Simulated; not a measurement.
Results of a calculation; reference values are marked as such.
Dispersion coefficients C6 (hartree bohr^6) between ground-configuration atoms and ions, from the Casimir-Polder integral (3/pi) of alpha_A(iw) alpha_B(iw). Level of theory: non-relativistic Kohn-Sham, exchange-only LDA, spin-polarised, spherical densities, point nucleus; open shells are filled with parallel spins first (spin-orbit coupling, left out, can overturn this in heavy ions) (a radial shooting solver on a logarithmic mesh with Libxc functionals). Response by self-consistent Sternheimer equations with the Hartree and adiabatic exchange-only LDA kernel. For heavy and open-shell atoms this level of theory can miss by tens of per cent.

| C6 | Fm+ | Te3+ | C | Ni | Db+ | Pd3+ | Hf+ | Cm+ |
|---|---|---|---|---|---|---|---|---|
| Fm+ | 1081 |  |  |  |  |  |  |  |
| Te3+ | 210.4 | 60.93 |  |  |  |  |  |  |
| C | 232.7 | 59.43 | 61.79 |  |  |  |  |  |
| Ni | 646.8 | 142.2 | 154.7 | 411.1 |  |  |  |  |
| Db+ | 961.0 | 212.8 | 229.2 | 607.9 | 900.7 |  |  |  |
| Pd3+ | 99.39 | 33.30 | 29.85 | 67.54 | 102.8 | 20.19 |  |  |
| Hf+ | 842.0 | 185.4 | 200.8 | 533.9 | 790.2 | 88.73 | 693.7 |  |
| Cm+ | 1291 | 263.2 | 290.6 | 794.6 | 1177 | 123.5 | 1033 | 1563 |

Static polarisabilities (bohr^3): Fm+ ([Rn] 5f12 7s1) 110.3, Te3+ ([Kr] 4d10 5s2 5p1) 11.46, C ([He] 2s2 2p2) 14.87, Ni ([Ar] 3d8 4s2) 50.46, Db+ ([Rn] 5f14 6d2 7s2) 76.19, Pd3+ ([Kr] 4d7) 4.423, Hf+ ([Xe] 4f14 5d1 6s2) 66.01, Cm+ ([Rn] 5f7 7s2) 115.0. The combination rule 2 Ca Cb / ((alpha_b/alpha_a) Ca + (alpha_a/alpha_b) Cb) gives 1030 for Hf+-Cm+, against 1033 from the integral.

Time and hardware: 8 timed runs behind this took 0.29 to 6.9 s of wall time each (median 1.9 s), on one thread (processor not recorded).
